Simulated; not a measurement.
Reaction (isomerisation): `NBNC=O` → `N=C(N)BO`

Isolated molecules relaxed with PBE0-D4/def2-TZVP; ΔE leaves out vibrations. CBS: MP2 limit from def2 TZ/QZ plus the TZ coupled-cluster correction, frozen cores. This one scheme is used for every species. Functionals use def2-TZVPP. One conformer a species, not always the lowest.

| level | ΔE (kJ/mol) |
| --- | --- |
| PBE | 122.0 |
| HF/def2-TZVPP | 133.1 |
| HF/def2-QZVPP | 133.0 |
| HF/CBS(def2) | 133.0 |

Problem. What does CCSD(T)/CBS give? (An estimate is asked.)

Solution. Computed: +114.8 kJ/mol. The listed levels differ from it by 7.2, 18.3, 18.2, 18.2 kJ/mol.

Largest T1 diagnostic among the species: 0.015.

In def2-TZVPP, CCSD(T) changes the Hartree–Fock value by −16.0 kJ/mol (the triples alone add −2.0 kJ/mol) and MP2 changes it by −13.0 kJ/mol.

CCSD(T)/CBS has its own doubt, a few kJ/mol and more with outer-core shells, so smaller differences from it don't rank the levels.

Wall times of runs on species here (10 atoms): PBE0-D4/def2-TZVPP single point (2 runs), 2.6 to 5.5 s each; PBE0-D4/def2-TZVP vibrational analysis, 4.6 min. They ran on 2 threads of AMD EPYC 7R13 or Arm Neoverse N1. The hosts were shared, so the times are rough. The program was a development build.
